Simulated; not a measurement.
Species: Ac+. Configuration: [Rn] 7s2. Calculated with a radial shooting solver on a logarithmic mesh with Libxc functionals: scalar-relativistic Kohn-Sham, PBE, spin-polarised, spherical densities, finite nucleus; Fermi nuclear charge, rms radius 5.6697 fm.

Unscreened Slater integrals over Kohn-Sham orbitals (cm^-1). They are taken over the spin-up orbitals.

integral,value
"F0(7s,7s)",50189
"F0(7s,6p)",60876
"G1(7s,6p)",6334.1
"F0(7s,6s)",62395
"G0(7s,6s)",2760.4
"F0(7s,5d)",65040
"G2(7s,5d)",2502.6
"F0(6p,6p)",101000
"F2(6p,6p)",55274
"F0(6p,6s)",110140
"G1(6p,6s)",69047
"F0(6p,5d)",123210
"F2(6p,5d)",41171
"G1(6p,5d)",12858
"G3(6p,5d)",12056
"F0(6s,6s)",123610
"F0(6s,5d)",145430
"G2(6s,5d)",26230
"F0(5d,5d)",205490
"F2(5d,5d)",109000
"F4(5d,5d)",74019

Time and hardware: the run behind this took 0.36 s of wall time on one thread (processor not recorded).
